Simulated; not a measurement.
Input (CCSD(T)/STO-3G):

Input:
```yaml
crystal:
  periodic: [false, false, false]
  atoms:
    - {symbol: Be, position_ang: [-0.00000000, -0.00000000, -1.30998949]}
    - {symbol: Be, position_ang: [0.00000000, 0.00000000, 1.30998949]}
basis:
  gaussian:
    orbitals: STO-3G
magnetization: {spin_polarized: false}
correlation: {method: ccsd_t, electrons: outside_noble_gas}
```

Output:

```
Functional definition: HF
integrals: 0.00 GiB planned
119 factors; integrals over basis functions are off by at most 8.6e-4 eV
mean field: 0.03 GiB planned
mean field evaluation 1: about -780.8976 eV, gradient 2.1e0 eV
mean field evaluation 2: about -780.9310 eV, gradient 2.3e0 eV
mean field evaluation 4: about -781.0079 eV, gradient 1.3e-1 eV
mean field evaluation 8: about -781.0074 eV, gradient 7.7e-7 eV
mean field evaluation 16: about -781.0070 eV, gradient 1.6e-1 eV
mean field -781.00738279 eV, -28.7014919316 hartree, gradient 5.6e-7 eV, S^2 0.000000; 0 other end points of the search recorded, 0 dependent functions left out; unrestricted orbitals would lower it
2 core orbitals not correlated
reference -781.00738279 eV, -28.7014919316 hartree; 2, 2 occupied and 6, 6 virtual orbitals, 119 factors
second order -1.34151774 eV of doubles, -0.00000000 eV of singles
coupled cluster: 0.03 GiB planned
cycle   1  -2.03437827 eV  change   -6.9e-1 eV  update   1.3e-1
cycle   2  -2.78683864 eV  change   -7.5e-1 eV  update   7.0e-2
cycle   3  -2.73766943 eV  change    4.9e-2 eV  update   1.1e-2
cycle   4  -2.76212413 eV  change   -2.4e-2 eV  update   6.9e-3
cycle   5  -2.76962620 eV  change   -7.5e-3 eV  update   3.3e-3
cycle   6  -2.75719270 eV  change    1.2e-2 eV  update   1.1e-3
cycle   7  -2.76268940 eV  change   -5.5e-3 eV  update   5.8e-4
cycle   8  -2.76172493 eV  change    9.6e-4 eV  update   1.4e-4
cycle   9  -2.76199105 eV  change   -2.7e-4 eV  update   4.8e-5
cycle  10  -2.76194509 eV  change    4.6e-5 eV  update   2.4e-5
cycle  11  -2.76190954 eV  change    3.6e-5 eV  update   7.4e-6
cycle  12  -2.76190810 eV  change    1.4e-6 eV  update   1.9e-6
coupled cluster: 0.03 GiB planned
perturbative correction -0.01556647 eV, -0.0005720573 hartree
Total energy: -783.78485736 eV, -28.8035622395 hartree
```
